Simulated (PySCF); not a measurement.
**Frontier orbitals and the lowest excitations**

Compound: Te(vinyl)2, C4H6Te.
Geometry (PBE0-D3(BJ)/def2-SVP, Å), atoms numbered from 1 in this order:
```
atom  x, y, z in Å
Te1    0.0710    0.3056   -1.2733
C2     1.4845   -0.4162    0.1053
C3     2.7042   -0.8618   -0.1968
H4     1.1378   -0.3831    1.1446
H5     3.0840   -0.9113   -1.2218
H6     3.3804   -1.2004    0.5942
C7    -1.4671    0.4524    0.1528
C8    -2.7201    0.8344   -0.0949
H9    -1.1489    0.1853    1.1672
H10   -3.0738    1.1066   -1.0940
H11   -3.4521    0.8886    0.7167
```

Method: PySCF, TDDFT CAM-B3LYP/def2-SVPD, vertical, gas phase, core orbitals frozen in the response, def2 core potentials past Kr. Spin–orbit coupling is left out.

Kohn–Sham orbitals with the atoms that hold most of them (Löwdin shares over 4%, at most four atoms; ? is withheld):

```
orbital  ε (eV)                            atoms
 HOMO-3  -10.42  Te1 21%, C7 20%, C2 20%, C8 14%
 HOMO-2   -9.74   Te1 49%, C7 16%, C2 15%, C8 4%
 HOMO-1   -9.63   C2 22%, C7 22%, C3 20%, C8 19%
   HOMO   -6.88                                ?
   LUMO    0.16                                ?
 LUMO+1    0.76  Te1 29%, C2 16%, C7 16%, C3 12%
 LUMO+2    0.88                          Te1 84%
```

Which atoms hold the HOMO, and with what shares?

Te1 (bonded to 2 C) 58%; C7 (bonded to C, Te and H) 10%; C2 (bonded to C, Te and H) 10%; C8 (bonded to C and 2 H) 10%. By element: tellurium 58%, carbon 30% or more.

Give the leading atoms of the LUMO.

Te1 (bonded to 2 C) 65%; C2 (bonded to C, Te and H) 10%; C7 (bonded to C, Te and H) 10%. By element: tellurium 65%, carbon 20% or more.

How does S1 compare with the orbital gap of 7.04 eV?

S1 is at 3.55 eV (f = 0.0002), 3.49 eV below the gap, made of HOMO→LUMO (93%). 

Give energy, strength and leading configuration of S1 and S2, and follow the Löwdin shares of the leading atoms from the occupied to the empty orbital.

- S1 (3.55 eV, f 0.0002), HOMO→LUMO (93%): Te1 58% → 65%, C7 10% → 10%, C2 10% → 10%
- S2 (4.90 eV, f 0.046), HOMO→LUMO+1 (98%): Te1 58% → 29%, C7 10% → 16%, C2 10% → 16%

Löwdin shares depend on the basis, the more so with diffuse functions.

One conformer stands for the species.

Cost: the TDDFT CAM-B3LYP/def2-SVPD run behind this (11 atoms in its input) took 39 s (wall time) on one thread (processor not recorded).
